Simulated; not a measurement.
The promethium ion Pm4+, 57 electrons, occupied as [Kr] 4d10 4f3.5 5s2 5p5.5 (fractional occupations, a model configuration).

Calculated with a radial shooting solver on a logarithmic mesh with Libxc functionals: Dirac Kohn-Sham, LDA (Slater exchange, Perdew-Wang correlation), spin-unpolarised, spherical densities, finite nucleus; open shells fill j = l - 1/2 first; Fermi nuclear charge, rms radius 4.962 fm.

Energy parts (hartree):
part                       energy
total                 -10016.2741
kinetic                10827.5987
electron-nucleus      -24413.1956
Hartree                 3790.2040
exchange-correlation    -220.8812

Orbitals (lengths in bohr, moments of r in powers of bohr):
orbital,occ.,eigenvalue (hartree),<1/r>
1s1/2,2,-1652.926,67.36
2s1/2,2,-270.1803,15.98
2p1/2,2,-256.0703,15.97
2p3/2,4,-235.5102,14.29
3s1/2,2,-60.34445,5.795
3p1/2,2,-54.27781,5.713
3p3/2,4,-50.14658,5.291
3d3/2,4,-39.55496,5.166
3d5/2,6,-38.65901,5.060
4s1/2,2,-13.42056,2.423
4p1/2,2,-11.10855,2.320
4p3/2,4,-10.19354,2.178
4d3/2,4,-6.37672,1.963
4d5/2,6,-6.21267,1.928
5s1/2,2,-3.09075,0.9709
5p1/2,2,-2.42104,0.8747
5p3/2,3.5,-2.27312,0.8279
4f5/2,3.5,-1.79644,1.441
4f7/2,0,-1.77566,1.428

The highest occupied level is 4f5/2 at -48.884 eV. The electron density at the nucleus is 4.907e+05 e/bohr^3.

The run behind this needed 0.12 s of wall time on one thread (processor not recorded).
